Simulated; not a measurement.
System: C5H7Si, charge -1, multiplicity 1. It need not be the lowest isomer of its formula. Whether it binds its extra electron was not tested at this geometry. 
Structure (B3LYP-D3(BJ)/def2-TZVP minimum search):
SMILES: [cH-]1cc([SiH3])cc1
```xyz
13

Si     2.0210    -0.0255     0.0977
C      0.2159     0.0036    -0.0321
C     -0.6302     1.1404     0.1237
C     -1.9626     0.7211     0.0395
C     -1.9702    -0.6807    -0.1679
C     -0.6425    -1.1206    -0.2107
H      2.6533    -1.1187    -0.7104
H      2.6661     1.2482    -0.3603
H      2.6173    -0.2311     1.4662
H     -0.2908     2.1582     0.2732
H     -2.8362     1.3590     0.1024
H     -2.8507    -1.3002    -0.2910
H     -0.3142    -2.1417    -0.3628
```
Charge -1, spin multiplicity 1.

Basis-set convergence of Hartree-Fock and CCSD correlation energies (hartree) with the program. Correlated levels leave the core frozen unless marked. No spin-orbit coupling. Non-relativistic.

```
basis            functions       E(HF)  E(corr, CCSD)
---------------  ---------  ----------  -------------
aug-cc-pV(D+d)Z        210  -482.34497       -0.86198
aug-cc-pV(T+d)Z        446           ?              ?
```

Q: What belongs in the gaps?

A: 
- aug-cc-pV(T+d)Z, E(HF): -482.40038
- aug-cc-pV(T+d)Z, E(corr, CCSD): -0.99851
